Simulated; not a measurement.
`[TeH][SiH]1CC1`. Total charge 0; spin multiplicity 1. Te takes the def2 core potential.

Z-matrix (Å, degrees):
```
Si
C 1 1.850
C 1 1.851 2 49.2
Te 1 2.469 2 120.4 3 100.4
H 1 1.479 2 118.3 3 -103.8
H 2 1.086 1 118.4 3 108.1
H 2 1.084 1 118.8 3 -107.9
H 3 1.085 1 118.4 2 -108.1
H 3 1.085 1 119.4 2 107.6
H 4 1.659 1 92.8 2 82.6
```

Q: What are the harmonic wavenumbers in cm⁻¹ at PBE0-D4/def2-TZVP (finite differences of forces, unscaled)? (Best estimate.)

A: The calculation gave: 121, 138, 172, 335, 468, 573, 658, 681, 698, 737, 748, 904, 954, 1007, 1023, 1195, 1415, 1430, 2142, 2250, 3136, 3139, 3212, 3227.

Q: Is this a minimum?

A: Yes, all 24 modes are real.

Q: Give the ideal-gas thermochemistry at 298.15 K and 1 bar (rigid rotor, harmonic oscillator; point group C1, symmetry number 1).

A: Zero-point energy 181.6 kJ/mol; H(298) − E = 200.8 kJ/mol; entropy 342.4 J/(mol·K), of which translation 174.0, rotation 114.7, vibration 53.7; G(298) − E = 98.7 kJ/mol.

Q: Rotational constants (cm⁻¹)?

A: 0.3438, 0.04157, 0.0411.

Wall times of runs on this molecule (10 atoms): PBE0-D4/def2-TZVP relaxation, 25 s; PBE0-D4/def2-TZVP vibrational analysis, 2.2 min. They ran on 4 threads of Arm Neoverse V2. The hosts were shared, so the times are rough. The program was a development build.
